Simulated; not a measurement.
C3H2F4 can be A, `C=C(F)C(F)(F)F`, or B, `F/C=C(\F)C(F)F`.

Program: an electronic-structure code. Geometries: PBE0-D4/def2-TZVP. ΔE: electronic, gas phase. CBS: MP2 limit from def2 TZ/QZ plus the TZ coupled-cluster correction, frozen cores. DFT in def2-TZVPP. B3LYP here is the variant with VWN-RPA as its local correlation; programs differ in this. One conformer a species, not always the lowest.

A:

Z-matrix (Å, degrees):
```
C
F 1 1.335
C 1 1.505 2 110.9
F 1 1.332 2 108.1 3 -122.2
F 1 1.335 2 107.4 3 121.4
F 3 1.331 1 111.1 2 59.8
C 3 1.315 1 125.9 2 -120.2
H 7 1.082 3 120.5 1 180.0
H 7 1.079 3 119.9 1 -0.0
```

B:

Z-matrix (Å, degrees):
```
C
F 1 1.351
F 1 1.355 2 108.0
C 1 1.492 2 110.3 3 120.3
H 1 1.096 2 108.9 3 -116.5
C 4 1.322 1 124.7 2 -3.8
F 4 1.331 1 113.0 2 175.4
F 6 1.325 4 121.8 1 179.5
H 6 1.081 4 122.9 1 -0.4
```

(1) Which is lower in electronic energy at CCSD(T)/CBS, and by how much? (Best estimate.)

(2) Give E(B) − E(A) in kcal/mol with B3LYP-D4, BLYP-D4, B3LYP, ωB97M-V, PBE-D4, CCSD(T)/def2-SVP, MP2/def2-TZVPP. (Estimate.)

(3) Does the order hold for the free energy at 298.15 K (harmonic terms from PBE0-D4)? (Estimate.)

Largest T1 diagnostic: 0.012.

Answers

(1) The program gave: A, by 16.6 kcal/mol.

(2) The program gave: B3LYP-D4 14.9, BLYP-D4 13.9, B3LYP 14.6, ωB97M-V 17.0, PBE-D4 14.8, CCSD(T)/def2-SVP 19.7, MP2/def2-TZVPP 17.5. None reverses the order clearly.

(3) The program gave: Yes: G(B) − G(A) = +16.9 kcal/mol, for one conformer each.

At CCSD(T), def2-SVP lies +3.1 kcal/mol from the extrapolated value and def2-TZVPP +0.4 kcal/mol. Leaving LDA and LC-ωPBE aside and taking each functional with its dispersion term where it has one, the values, not all of them listed here, spread over 3.8 kcal/mol, from BLYP-D4 to r2SCAN0-D4. LDA lies +2.0 kcal/mol from PBE without D4.

Wall times of runs on species here (9 atoms): BLYP-D4/def2-TZVPP single point (2 runs), 1.7 to 2.1 s each; LC-wPBE/def2-TZVPP single point, 2.4 s; B3LYP-D4/def2-TZVPP single point (2 runs), 3.5 to 4.1 s each; wB97M-V/def2-TZVPP single point (2 runs), 8 to 10 s each; PBE0-D4/def2-TZVP relaxation (2 runs), 22 to 31 s each; CCSD(T)/def2-TZVPP single point (2 runs), 3.3 to 5.1 min each. They ran on 4 threads of Arm Neoverse V1 (where recorded). Some hosts were shared with other jobs. The program was a development build.
